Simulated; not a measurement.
Four-centre ligand exchange

Start structure (CH₇AlO₃, singlet), relaxed at PBE0-D4/def2-TZVP:

```csv
atom,x (Å),y (Å),z (Å)
Al1,-0.8129,-0.4077,0.8944
H2,-0.4320,-0.7515,2.3921
O3,-0.8295,-1.7282,-0.2039
O4,-1.8596,0.9338,0.5525
H5,0.1945,1.4518,-0.1123
O6,0.6724,0.6628,0.1819
C7,1.5899,0.1903,-0.8106
H8,-1.4595,-1.7723,-0.9201
H9,-2.5323,1.2414,1.1550
H10,2.3435,0.9557,-0.9982
H11,2.0610,-0.7004,-0.4027
H12,1.0646,-0.0758,-1.7280
```

The step: AlH₃O₂ ([OH][AlH][OH]) + CH₄O ([CH3][OH]) → CH₅AlO₃ ([CH3][O][Al]([OH])[OH]) + H₂; bonds formed: H2–H5; dative contacts that become bonds: Al1–O6; bonds broken: Al1–H2, H5–O6. Program: an electronic-structure code. Basis: def2-TZVPP and def2-QZVPP. Cores are frozen in the correlated methods. Extrapolation: Hartree–Fock as exp(−7.88 √X), correlation as X^−2.97. Energies below are by CCSD(T) at an estimated basis limit (MP2 extrapolated from triple and quadruple zeta, plus CCSD(T) − MP2 in triple zeta).

Problem. What are the electronic barrier and the energy of the step, from the start structure to the end structure? (To be estimated.)

Solution. The calculation gives: Barrier 20.63 kcal/mol; step energy -2.54 kcal/mol (downhill); reverse barrier, their difference, 23.17 kcal/mol. Barrier and step energy count from the start structure, the reverse barrier from the end structure.

The saddle point: One imaginary mode of 1175i cm⁻¹.
```tsv
pair	start (Å)	saddle (Å)	end (Å)
Al1–O6	1.96	1.82	1.68
H2–H5	3.39	1.06	0.75
Al1–H2	1.58	1.77	2.39
H5–O6	0.97	1.23	2.95
```

Zero-point energy (harmonic, PBE0-D4): ZPE is 55.52 kcal/mol at the start and 52.53 kcal/mol at the saddle, so the barrier goes from 20.63 to 17.64 kcal/mol.

No T1 diagnostic of these runs exceeds 0.013.

The step is the kind of ligand exchange by which a precursor binds to a hydroxyl group, or is hydrolysed, in atomic layer deposition of oxides.

Labels in which every atom is bracketed show which atoms are joined, not bond orders.

For scale, one of the runs: CCSD(T)/def2-TZVPP, 264 basis functions, launched by `dft run in.yaml --threads 8 --pin off --events-out ev --progress --plain --max-ram 19148MiB`. The run took 61 s on 8 CPU threads of an Intel Xeon Platinum 8259CL (shared host), with 6.7 GiB of host memory at its peak.
